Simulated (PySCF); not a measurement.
## Nuclear repulsion and electron count by hand

System: Cl2Mn (SMILES [Cl][Mn][Cl]), sextet, at a GFN2-xTB geometry (such geometries of metal compounds can be far from the true shape). Level: WB97X-V/cc-pVDZ (PySCF). Sums are taken with unrounded values, so a last digit can differ.

Coordinates (Å):

```
atom        x        y         z
----  -------  -------  --------
Mn1   0.00000  0.00000   0.00000
Cl2   0.00000  0.00000   1.97614
Cl3   0.00000  0.00000  -1.97614
```

Q: Work out the nuclear repulsion energy and the numbers of alpha and beta electrons.

A: In atomic units each pair adds Z_i Z_j / r_ij, with r in bohr (1 bohr = 0.529177 Å).
| pair | r (Å) | r (bohr) | Z_i Z_j | term (Eh) |
|---|---|---|---|---|
| Mn1-Cl2 | 1.9761 | 3.7344 | 425 | 113.8076 |
| Mn1-Cl3 | 1.9761 | 3.7344 | 425 | 113.8076 |
| Cl2-Cl3 | 3.9523 | 7.4687 | 289 | 38.6946 |
The sum is 266.3098 Eh; PySCF gives 266.3098 Eh. The atomic numbers add up to 59, so at charge +0 there are 59 electrons; multiplicity 6 means 5 unpaired, so 32 alpha and 27 beta.
